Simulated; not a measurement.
The same group exchange along the group O, S, Se.

Calculated with an electronic-structure code (gas phase, PBE0-D4/def2-TZVP geometries, no zero-point term in ΔE). CBS: MP2 limit from def2 TZ/QZ plus the TZ coupled-cluster correction, frozen cores. Double bonds are as drawn, so ΔE can hold a change between cis and trans. Functionals use def2-TZVPP. B3LYP here is the variant with VWN-RPA as its local correlation; programs differ in this. For Ge, Se outer-core shells are correlated without core-valence functions, which leaves a few kJ/mol of doubt a bond. Scalar relativity is left out up to krypton.

| reaction | CCSD(T)/CBS(def2) (kcal/mol) |
| --- | --- |
| `[SiH3][O][GeH3]` + `C/C=N\[SiH3]` → `C/C([SiH3])=N\[SiH3]` + `[OH][GeH3]` | 28.3 |
| `[SiH3][S][GeH3]` + `C/C=N\[SiH3]` → `C/C([SiH3])=N\[SiH3]` + `[SH][GeH3]` | 19.3 |
| `[SiH3][Se][GeH3]` + `C/C=N\[SiH3]` → `C/C([SiH3])=N\[SiH3]` + `[GeH3][SeH]` | ? |

(1) Fill in the missing values. (An estimate is asked.)

Largest T1 diagnostic: 0.013, for `C/C([SiH3])=N\[SiH3]`.

Results:

(1) The calculation gave: `[SiH3][Se][GeH3]` + `C/C=N\[SiH3]` → `C/C([SiH3])=N\[SiH3]` + `[GeH3][SeH]`: +20.4 kcal/mol.

Wall times of runs on species here (6 to 14 atoms): PBE0-D4/def2-TZVPP single point (8 runs), 0.4 to 4 s each; PBE0-D4/def2-TZVP vibrational analysis (7 runs), 11 s to 2.7 min each. They ran on 2 to 4 threads of various Arm Neoverse and Intel Xeon processors (where recorded). Some hosts were shared, so the times are rough. The program was a development build.
